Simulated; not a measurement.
Reactions of `N#C[SiH](Cl)[SiH2]F`.

Computed with an electronic-structure code on PBE0-D4/def2-TZVP structures; ΔE is electronic, products minus reactants. CBS: MP2 limit from def2 TZ/QZ plus the TZ coupled-cluster correction, frozen cores. This one scheme is used for every species. DFT in def2-TZVPP. B3LYP here is the variant with VWN-RPA as its local correlation; programs differ in this. One conformer a species, not always the lowest.

| reaction | CCSD(T)/CBS(def2) (kcal/mol) |
| --- | --- |
| `N#C[SiH](Cl)[SiH2]F` + CH₃NH₂ → `NC[SiH2]F` + `N#C[SiH2]Cl` | ? |
| `N#C[SiH](Cl)[SiH2]F` + `BN[SiH3]` → `BN([SiH3])[SiH2]F` + `N#C[SiH2]Cl` | ? |
| `N#C[SiH](Cl)[SiH2]F` + `C=N` → `C=NC#N` + `F[SiH2][SiH2]Cl` | 18.8 |
| `N#C[SiH](Cl)[SiH2]F` + `CO[SiH](O)F` → `CO[SiH](F)O[SiH2]F` + `N#C[SiH2]Cl` | -33.9 |
| `N#C[SiH](Cl)[SiH2]F` + NH₃ → `N#CN` + `F[SiH2][SiH2]Cl` | 19.9 |
| `N#C[SiH](Cl)[SiH2]F` + `N=C=O` → `O=C=N[SiH2]F` + `N#C[SiH2]Cl` | -27.4 |
| `N#C[SiH](Cl)[SiH2]F` + `N[SiH2][SiH3]` → `F[SiH2]N[SiH2][SiH3]` + `N#C[SiH2]Cl` | -22.8 |
| `N#C[SiH](Cl)[SiH2]F` + `CN[SiH](O)O` → `CN([SiH2]F)[SiH](O)O` + `N#C[SiH2]Cl` | -21.0 |
| `N#C[SiH](Cl)[SiH2]F` + `BC(F)F` → `BC(F)[SiH2]F` + `N#C[SiH](F)Cl` | ? |

Task: Fill in the missing values. (An estimate is asked.)

Result: The calculation gave: `N#C[SiH](Cl)[SiH2]F` + CH₃NH₂ → `NC[SiH2]F` + `N#C[SiH2]Cl`: -1.4 kcal/mol; `N#C[SiH](Cl)[SiH2]F` + `BN[SiH3]` → `BN([SiH3])[SiH2]F` + `N#C[SiH2]Cl`: -17.6 kcal/mol; `N#C[SiH](Cl)[SiH2]F` + `BC(F)F` → `BC(F)[SiH2]F` + `N#C[SiH](F)Cl`: -53.2 kcal/mol.

Largest T1 diagnostic: 0.018, for `N=C=O`.

Wall-clock times of runs on species here (4 to 15 atoms): PBE0-D4/def2-TZVPP single point (22 runs), 0.46 to 15 s each on 2 to 4 threads, plus one NVIDIA H100 GPU for 2 of the runs; PBE0-D4/def2-TZVP vibrational analysis (15 runs), 7.5 s to 2.9 min each on 2 to 4 threads. They ran on various AMD EPYC, Arm Neoverse and Intel Xeon processors (where recorded). Some hosts and some GPUs were shared with other jobs. The program was a development build.
